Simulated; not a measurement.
Consider the ligand exchange at the Si–C bond: `C=CC[SiH2]F` + `CO[SiH](F)S` → `CO[SiH](F)S[SiH2]F` + `C=CC`.

Program: an electronic-structure code. Geometries: PBE0-D4/def2-TZVP. ΔE: electronic, gas phase. CCSD(T)/CBS is the MP2 limit (def2-TZVPP, def2-QZVPP) plus CCSD(T) − MP2 in def2-TZVPP, frozen cores. DFT in def2-TZVPP. One conformer a species, not always the lowest.

Task: Is it downhill or uphill in electronic energy at CCSD(T)/CBS, and by how much? (An estimate is asked.)

Result: the program gave: Downhill: ΔE = -70.0 kJ/mol.

Task: What do these levels give: r2SCAN-D4, ωB97X-V, ωB97M-V, B2PLYP, MP2/def2-TZVPP, HF/CBS(def2)? (Estimate.)

Result: Computed: r2SCAN-D4 -72.9, ωB97X-V -68.5, ωB97M-V -68.9, B2PLYP -67.4, MP2/def2-TZVPP -69.9, HF/CBS(def2) -66.9 kJ/mol.

Largest T1 diagnostic among the species: 0.012.

The D4 term adds −5.6 kJ/mol with B3LYP and −3.3 kJ/mol with PBE0; it sums over pairs of atoms, weighted by their polarisabilities, and B3LYP, whose exchange is more repulsive, gets the larger term.

B3LYP here is the variant with VWN-RPA as its local correlation; programs differ in this.

Wall times of runs on species here: PBE0-D4/def2-TZVP vibrational analysis (3 runs), 38 s to 2.4 min each. They ran on 2 to 4 threads of AMD EPYC 7R13 or Intel Xeon at 2.8 GHz (where recorded), plus one NVIDIA H100 GPU for one of the runs. Some shared hosts and GPUs; development build.
